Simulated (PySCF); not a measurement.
Screening by computed properties: pick the candidate that meets the target.

Species are written as SMILES; each is one conformer at its optimised geometry, gas phase, non-relativistic unless stated; the electronic structure was computed with PySCF and density fitting.

The conformers computed, where there is a choice (atom-mapped SMILES and torsion angles):
- `[CH3:1][CH2:2][c:3]1[p:4][cH:5][p:6][cH:7][p:8]1`: C1–C2–C3–P4 89°
- `[CH:1]#[C:2][Si@@H:3]([CH2:4][C:5]#[N:6])[SiH2:7][NH2:8]`: C2–Si3–C4–C5 80°, C2–Si3–Si7–N8 -49°, H–N8–Si7–Si3 -47°, H–N8–Si7–Si3 172°
- `[CH3:1][SiH2:2][Si@:3]1([OH:4])[CH2:5][NH:6][SiH2:7]1`: C1–Si2–Si3–O4 -174°, H–O4–Si3–Si2 -169°

The conformers of `CN1C=CN(C)[PH]1=S` aren't listed.

(1) Wanted: HOMO–LUMO gap between 7.6 eV and 8.6 eV (CAM-B3LYP/def2-SVPD) and dipole moment below 3 D (CAM-B3LYP/def2-SVPD), at GFN2-xTB geometries. Which candidate meets both?
A. `C[SiH2][Si@]1(O)CN[SiH2]1`
B. `CS(C)=O`
C. `C(C[Si@H](C#C)[SiH2]N)#N`
D. `CCc1pcpcp1`

(2) Wanted: electronic spatial extent ⟨r²⟩ about the centre of nuclear charge between 200 bohr² and 1500 bohr² (CAM-B3LYP/def2-SVPD) and HOMO energy below -8.3 eV (CAM-B3LYP/def2-SVPD), at GFN2-xTB geometries. Which candidate meets both?
A. `CCc1pcpcp1`
B. `CS(C)=O`
C. `C#C[Si@@H](CC#N)[SiH2]N`
D. `N#[O+]`

(3) Wanted: lowest singlet excitation between 5 eV and 5.5 eV (TDDFT CAM-B3LYP/def2-SVPD) and lowest triplet excitation (Tamm–Dancoff) below 6 eV (TDA CAM-B3LYP/def2-SVPD), at GFN2-xTB geometries. Which candidate meets both?
A. `N#[O+]`
B. `CS(C)=O`
C. `C(C)c1pcpcp1`
D. `C[SiH2][Si@]1(O)CN[SiH2]1`
E. `C([Si@@H]([SiH2]N)C#C)C#N`
F. `CN1C=CN(C)[PH]1=S`

(4) Wanted: static isotropic polarisability between 100 au and 130 au (CAM-B3LYP/def2-SVPD) and smallest rotational constant below 30 GHz (GFN2-xTB), at GFN2-xTB geometries. Which candidate meets both?
A. `C[SiH2][Si@]1(O)CN[SiH2]1`
B. `N#[O+]`
C. `CCc1pcpcp1`
D. `CS(C)=O`

Answers

(1) A. Computed values:
```csv
species,HOMO–LUMO gap,dipole moment
CCc1pcpcp1,6.94 eV,0.75 D
C[SiH2][Si@]1(O)CN[SiH2]1,8.17 eV,1.45 D
C(C[Si@H](C#C)[SiH2]N)#N,9.10 eV,2.49 D
CS(C)=O,9.26 eV,4.06 D
```

(2) C. Computed values:
| species | electronic spatial extent ⟨r²⟩ about the centre of nuclear charge | HOMO energy |
| --- | --- | --- |
| N#[O+] | 32 bohr² | -27.02 eV |
| CS(C)=O | 367 bohr² | -8.16 eV |
| C#C[Si@@H](CC#N)[SiH2]N | 1456 bohr² | -8.82 eV |
| CCc1pcpcp1 | 1602 bohr² | -8.36 eV |

(3) D. Computed values:
```csv
species,lowest singlet excitation,lowest triplet excitation (Tamm–Dancoff)
C(C)c1pcpcp1,3.78 eV,2.63 eV
CN1C=CN(C)[PH]1=S,4.85 eV,3.53 eV
C[SiH2][Si@]1(O)CN[SiH2]1,5.14 eV,4.73 eV
C([Si@@H]([SiH2]N)C#C)C#N,5.89 eV,4.99 eV
CS(C)=O,6.06 eV,5.23 eV
N#[O+],10.06 eV,7.61 eV
```

(4) A. Computed values:
| species | static isotropic polarisability | smallest rotational constant |
| --- | --- | --- |
| N#[O+] | 6.9 au | 61.160 GHz |
| CS(C)=O | 52.3 au | 4.154 GHz |
| C[SiH2][Si@]1(O)CN[SiH2]1 | 117.5 au | 0.816 GHz |
| CCc1pcpcp1 | 133.6 au | 0.704 GHz |

Cost: 6 timed runs behind this (TDDFT CAM-B3LYP/def2-SVPD; inputs of 2 to 18 atoms) took 0.5 s to 2.8 min of wall time each (median 1.9 min), on one thread of Arm Neoverse N1 (where recorded). Some hosts were shared, so the times are rough.
